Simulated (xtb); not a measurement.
The xtb input:
```
$ xtb mol.xyz --gfn 2 --uhf 1 --gbsa toluene --json

# file mol.xyz
17

C     -2.86940762     0.04230958     0.04061680
C     -1.49251200     0.02059238     0.02077269
C     -0.76964542    -1.10670664    -0.46122192
C      0.60065833    -1.11868845    -0.47556411
C      1.34045314    -0.02581735    -0.01768787
C      2.83523812    -0.03240613    -0.04110719
C      0.64717806     1.09259535     0.45923992
C     -0.72087053     1.12517956     0.48211883
H     -3.44548796    -0.79521068    -0.30925238
H     -3.40864576     0.89741059     0.40629066
H     -1.32637261    -1.96090267    -0.81821381
H      1.12443398    -1.98904985    -0.84687777
H      3.21858061    -1.01579588    -0.30197407
H      3.23522463     0.25477780     0.93086154
H      3.20460889     0.68682114    -0.77355242
H      1.21174650     1.94351087     0.81542914
H     -1.24064055     1.99608895     0.85428617
```

What is the computed total energy (GFN2-xTB with GBSA(toluene) (xtb))?

-21.6577 Eh

What is the computed dipole moment (GFN2-xTB with GBSA(toluene))?

1.07 D

What is the computed partial charges in atom order (GFN2-xTB with GBSA(toluene))?

C1 -0.10, C2 0.02, C3 -0.04, C4 -0.04, C5 0.02, C6 -0.11, C7 -0.04, C8 -0.04, H9 0.03, H10 0.03, H11 0.03, H12 0.03, H13 0.04, H14 0.05, H15 0.05, H16 0.03, H17 0.03
